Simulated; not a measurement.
Initial-state core-level shifts of neutral uranium when its valence configuration changes from [Rn] 5f3 6d1 7s2. All-electron calculation, scalar-relativistic Kohn-Sham, BLYP, spin-polarised, spherical densities, point nucleus; open shells are filled with parallel spins first (spin-orbit coupling, left out, can overturn this in heavy ions). Program: a radial shooting solver on a logarithmic mesh with Libxc functionals. Shifts are changes of the shell-averaged eigenvalues in eV (positive: less bound).

valence	3s	3d	4d	6s
5f4 6d1 7s1	+4.636	+4.624	+4.598	+3.328
5f3.5 6d1 7s1.5	+2.582	+2.576	+2.558	+1.826
5f3 6d1.5 7s1.5	+0.483	+0.485	+0.484	+0.540
5f3.5 7s1.5 7p1	+0.422	+0.411	+0.394	-0.487
5f1 6d3 7s2	-10.219	-10.173	-10.022	-5.644
5f4 7s2	+4.158	+4.142	+4.114	+2.636
5f3 6d1 7s1 7p1	-1.265	-1.265	-1.267	-1.254
5f3.5 6d0.5 7s2	+2.196	+2.188	+2.170	+1.360
5f3 7s2 7p1	-2.455	-2.461	-2.455	-2.533

Timing: 10 timed runs behind this took 0.37 to 0.61 s of wall time each (median 0.4 s), on one thread (processor not recorded).
